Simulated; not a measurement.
Results of a calculation; reference values are marked as such.
Species: the oxygen ion O7+. Configuration: 1s0.75 2s0.25 (fractional occupations, a model configuration).

Code: a radial shooting solver on a logarithmic mesh with Libxc functionals. Model: non-relativistic Kohn-Sham, r2SCAN, spin-polarised, spherical densities, point nucleus; open shells are filled with parallel spins first; meta-GGA in the generalised Kohn-Sham scheme.

Energy parts (eV):
part                     energy
total                  -709.544
kinetic                 709.464
electron-nucleus      -1416.843
Hartree                  47.696
exchange-correlation    -49.860

Orbitals (lengths in bohr, moments of r in powers of bohr):
orbital  occ.  eigenvalue (eV)     <r>
1s up    0.75        -840.8430  0.1865
2s up    0.25        -193.3310  0.7786
2p up       0        -186.7216  0.6638
3d up       0         -74.5694   1.364

The highest occupied level is 2s up at -193.33 eV. The electron density at the nucleus is 128.6 e/bohr^3. The spin density at the nucleus is 128.6 e/bohr^3 (1s 124.1, 2s 4.5), a Fermi contact field of 6.74e+03 T. Summed over all electrons, <r^2> = 0.2112 bohr^2, which gives a Langevin (diamagnetic) susceptibility term of -0.167 x 10^-6 cm^3/mol. Spin moment in Bohr magnetons: 1.

The run behind this took 0.07 s of wall time on one thread (processor not recorded).
